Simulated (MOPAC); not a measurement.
MOPAC input (AM1):

```
AM1 FORCE THERMO(298,298) PRECISE LET UHF MS=0.5 GEO-OK AUX(PRECISION=9) THREADS=1
H3Sn

Sn   -0.02421302 1    0.02406473 1   -0.01108320 1
H     0.26884730 1   -1.14130657 1   -1.24693681 1
H    -0.59543862 1   -0.79449840 1    1.39425110 1
H     1.46306339 1    0.80629311 1    0.37289133 1
```

Output:

```
 *******************************************************************************
 **                                                                           **
 **                              MOPAC v23.2.5                                **
 **                                                                           **
 *******************************************************************************
 ** MOPAC's Digital Object Identifier: https://doi.org/10.5281/zenodo.6511958 **
 **                                                                           **
 ** Please cite the open-source release paper for use of this MOPAC version:  **
 ** J. E. Moussa and J. J. P. Stewart (2026)                                  **
 ** MOPAC: An open-source semiempirical molecular orbital program             **
 ** J. Open Source Softw., 11(119), 8025, https://doi.org/10.21105/joss.08025 **
 *******************************************************************************

                              AM1 CALCULATION RESULTS

 *******************************************************************************
 *  AM1        - The AM1 Hamiltonian to be used
 *  GEO-OK     - OVERRIDE INTERATOMIC DISTANCE AND OTHER SAFETY CHECKS
 *  UHF        - UNRESTRICTED HARTREE-FOCK CALCULATION
 *  MS=        - IN MECI, MAGNETIC COMPONENT OF SPIN =  0.5
 *  LET        - OVERRIDE SOME SAFETY CHECKS
 *  PRECISE    - TIGHTER CRITERIA TO BE USED
 *  FORCE      - FORCE CALCULATION SPECIFIED
 *  AUX        - OUTPUT AUXILIARY INFORMATION
 *  THERMO     - THERMODYNAMIC QUANTITIES TO BE CALCULATED
 *******************************************************************************
AM1 FORCE THERMO(298,298) PRECISE LET UHF MS=0.5 GEO-OK AUX(PRECISION=9) THREADS=1
 H3Sn

   ATOM   CHEMICAL          X               Y               Z
  NUMBER   SYMBOL      (ANGSTROMS)     (ANGSTROMS)     (ANGSTROMS)

     1      Sn         -0.02421302  *   0.02406473  *  -0.01108320  *
     2       H          0.26884730  *  -1.14130657  *  -1.24693681  *
     3       H         -0.59543862  *  -0.79449840  *   1.39425110  *
     4       H          1.46306339  *   0.80629311  *   0.37289133  *

          CARTESIAN COORDINATES

    NO.       ATOM           X           Y           Z

     1        Sn         -0.0242      0.0241     -0.0111
     2         H          0.2688     -1.1413     -1.2469
     3         H         -0.5954     -0.7945      1.3943
     4         H          1.4631      0.8063      0.3729

  H: (AM1): M.J.S. DEWAR ET AL, J. AM. CHEM. SOC. 107 3902-3909 (1985)
 Sn: (AM1): J. J. P. STEWART, J. MOL. MOD., 10, 155-164 (2004)

           Empirical Formula: H3 Sn  =     4 atoms

      MOLECULAR POINT GROUP   :   C3v

          UHF CALCULATION, NO. OF ALPHA ELECTRONS =    4
                           NO. OF BETA  ELECTRONS =    3

          HEAT OF FORMATION =      46.869626 KCALS/MOLE

          CARTESIAN COORDINATE DERIVATIVES

   NUMBER  ATOM         X            Y            Z

     1      Sn     -0.002309    -0.003219     0.005364
     2       H      0.007599    -0.000225     0.000377
     3       H     -0.002644     0.007087     0.000351
     4       H     -0.002646    -0.003642    -0.006091

 DIPOLE           X         Y         Z       TOTAL
 POINT-CHG.    -0.687    -0.958     1.595     1.983
 HYBRID         0.462     0.643    -1.072     1.332
 SUM           -0.226    -0.314     0.524     0.651

          GRADIENT NORM =   0.01473

          MOLECULAR WEIGHT =  121.71

          ROTATIONAL CONSTANTS IN CM(-1)

          A =    3.36816795   B =    3.36816776   C =    2.13250024

           PRINCIPAL MOMENTS OF INERTIA IN UNITS OF 10**(-40)*GRAM-CM**2

          A =        8.3110   B =        8.3110   C =       13.1267

          ORIENTATION OF MOLECULE IN FORCE CALCULATION

    NO.       ATOM         X         Y         Z

     1         Sn      -0.0051   -0.0072    0.0119
     2          H       1.7186   -0.0072    0.0119
     3          H      -0.5564    1.6261    0.0119
     4          H      -0.5564   -0.7751   -1.4295

    FIRST DERIVATIVES WILL BE USED IN THE CALCULATION OF SECOND DERIVATIVES

    FOR POINT-GROUP C3v  THERE ARE   6 UNIQUE SYMMETRY FUNCTIONS.


(To convert to Hartree/Bohr^2, multiply by (10^(-21) x N x a0^2)/(4.184 x 627.51) =  0.0642)

           FORCE MATRIX IN MILLIDYNES/ANGSTROM

                 Sn  1       H  2       H  3       H  4
 ------------------------------------------------------
    Sn    1   4.199860
     H    2   1.893062   1.768550
     H    3   1.892658   0.154640   1.768550
     H    4   1.894285   0.154759   0.154640   1.768550

          HEAT OF FORMATION =      46.869626 KCALS/MOLE

          ZERO POINT ENERGY      10.278 KCAL/MOL

           NORMAL COORDINATE ANALYSIS (Total motion = 1 Angstrom)

   Root No.       1         2         3         4         5         6

                 1 E       1 E       1 A1      2 A1      2 E       2 E

                 637.6     637.6     727.6    1657.8    1764.5    1764.5

           1   -0.0014   -0.0044    0.0027   -0.0011   -0.0057   -0.0014
           2   -0.0038    0.0021    0.0038   -0.0015    0.0023   -0.0051
           3   -0.0029   -0.0006   -0.0063    0.0025   -0.0011   -0.0036
           4   -0.0070   -0.0218    0.0086    0.3323    0.4962    0.1202
           5    0.4054   -0.0422   -0.1702    0.0030   -0.0005    0.0159
           6    0.1861   -0.2033    0.2835   -0.0050   -0.0073    0.0078
           7    0.3377    0.1894   -0.1640   -0.1034    0.1207   -0.1078
           8    0.0976    0.0818   -0.0463    0.3158   -0.3295    0.3602
           9    0.0843    0.2617    0.2835   -0.0050    0.0103    0.0025
          10   -0.1644    0.3488   -0.1640   -0.1034    0.0596    0.1515
          11   -0.0595   -0.2888   -0.2284   -0.1441    0.0536    0.2199
          12    0.0676    0.0146    0.1741   -0.2810    0.1226    0.4181

           MASS-WEIGHTED COORDINATE ANALYSIS (NORMAL COORDINATES)

   Root No.       1         2         3         4         5         6

                 1 E       1 E       1 A1      2 A1      2 E       2 E

                 637.6     637.6     727.6    1657.8    1764.5    1764.5

           1   -0.0238   -0.0795    0.0508   -0.0200   -0.0987   -0.0254
           2   -0.0681    0.0368    0.0708   -0.0279    0.0420   -0.0854
           3   -0.0511   -0.0121   -0.1179    0.0465   -0.0173   -0.0622
           4   -0.0109   -0.0365    0.0149    0.5763    0.7854    0.2024
           5    0.6698   -0.0575   -0.2938    0.0052   -0.0012    0.0249
           6    0.3131   -0.3318    0.4895   -0.0086   -0.0118    0.0121
           7    0.5509    0.3248   -0.2832   -0.1794    0.1948   -0.1655
           8    0.1584    0.1388   -0.0799    0.5477   -0.5338    0.5552
           9    0.1308    0.4371    0.4895   -0.0086    0.0164    0.0042
          10   -0.2820    0.5740   -0.2832   -0.1794    0.0905    0.2391
          11   -0.0891   -0.4812   -0.3945   -0.2499    0.0791    0.3461
          12    0.1110    0.0263    0.3006   -0.4874    0.1832    0.6587

          DESCRIPTION OF VIBRATIONS

 VIBRATION          2    1E          ATOM PAIR     ENERGY CONTRIBUTION    RADIAL
 FREQUENCY           637.55         Sn1 -- H 4         +56.9% ( 58.9%)      0.0%
 TRANSITION DIPOLE   0.8410         Sn1 -- H 3         +31.8% ( 44.0%)      0.3%
 TRAVEL (Ang.)       0.4908         Sn1 -- H 2         +11.3% ( 26.2%)      1.6%
 REDUCED MASS        0.4390
 EFFECTIVE MASS      1.2381
 FORCE CONSTANT      0.1051

 VIBRATION          3    1A1         ATOM PAIR     ENERGY CONTRIBUTION    RADIAL
 FREQUENCY           727.65         Sn1 -- H 2         +33.3% ( 37.4%)      0.3%
 TRANSITION DIPOLE   1.1975         Sn1 -- H 3         +33.3% ( 37.4%)      0.3%
 TRAVEL (Ang.)       0.4961         Sn1 -- H 4         +33.3% ( 37.4%)      0.3%
 REDUCED MASS        0.3765
 EFFECTIVE MASS      1.5146
 FORCE CONSTANT      0.1175

 VIBRATION          4    2A1         ATOM PAIR     ENERGY CONTRIBUTION    RADIAL
 FREQUENCY          1657.75         Sn1 -- H 2         +33.3% ( 60.0%)     98.9%
 TRANSITION DIPOLE   1.3353         Sn1 -- H 3         +33.3% ( 60.0%)     98.9%
 TRAVEL (Ang.)       0.3484         Sn1 -- H 4         +33.3% ( 60.0%)     98.9%
 REDUCED MASS        0.3351
 EFFECTIVE MASS      1.0768
 FORCE CONSTANT      0.5425

 VIBRATION          6    2E          ATOM PAIR     ENERGY CONTRIBUTION    RADIAL
 FREQUENCY          1764.55         Sn1 -- H 4         +61.9% ( 77.2%)     99.7%
 TRANSITION DIPOLE   0.1334         Sn1 -- H 3         +34.0% ( 57.2%)     97.8%
 TRAVEL (Ang.)       0.2743         Sn1 -- H 2          +4.2% ( 20.1%)     74.6%
 REDUCED MASS        0.5078
 EFFECTIVE MASS      1.2570
 FORCE CONSTANT      0.9316

      SYMMETRY NUMBER FOR POINT-GROUP C3v =  3

          SYSTEM IS A GROUND STATE

 H3Sn

          MOLECULE IS NOT LINEAR

          THERE ARE  6 GENUINE VIBRATIONS IN THIS SYSTEM
          THIS THERMODYNAMICS CALCULATION IS LIMITED TO
          MOLECULES WHICH HAVE NO INTERNAL ROTATIONS

                    CALCULATED THERMODYNAMIC PROPERTIES
                                          *
   TEMP. (K)   PARTITION FUNCTION   H.O.F.    ENTHALPY  HEAT CAPACITY ENTROPY
                                   KCAL/MOL   CAL/MOLE    CAL/K/MOL  CAL/K/MOL

 298.00  VIB.     0.1133D+01                   243.4659     2.7820     1.0659
         ROT.     0.3581D+03                   888.2803     2.9808    14.6669
         INT.     0.4058D+03                  1131.7462     5.7628    15.7329
         TRA.     0.1298D+28                  1480.4672     4.9680    40.3015
         TOT.                       46.870    2612.2134    10.7308    56.0344

   *: NOTE: HEATS OF FORMATION ARE RELATIVE TO THE
            ELEMENTS IN THEIR STANDARD STATE AT 298K
              (=  Standard Enthalpy of Formation).

            Hvib:  Zero-point energy is not included.
                   frequencies of less than zero cm-1 are not included.
            Hrot = (3/2)RT
            Htra = (3/2)RT + pV = (5/2)RT

            Heat capacity is Cp, not Cv

          For more information, see: HTTP://OpenMOPAC.net/Manual/thermochemistry.html

           FORCE CONSTANT IN CARTESIAN COORDINATES (Millidynes/A)

    ATOM   CHEMICAL       X               Y               Z
   NUMBER   SYMBOL  FORCE CONSTANT  FORCE CONSTANT  FORCE CONSTANT

      1      Sn        2.627971        2.474927        1.914433
      2       H        1.758859        0.137600        0.126882
      3       H        0.297340        1.599119        0.126882
      4       H        0.297340        0.441874        1.284127

 **********************
 *                    *
 * JOB ENDED NORMALLY *
 *                    *
 **********************

 == MOPAC DONE ==
```
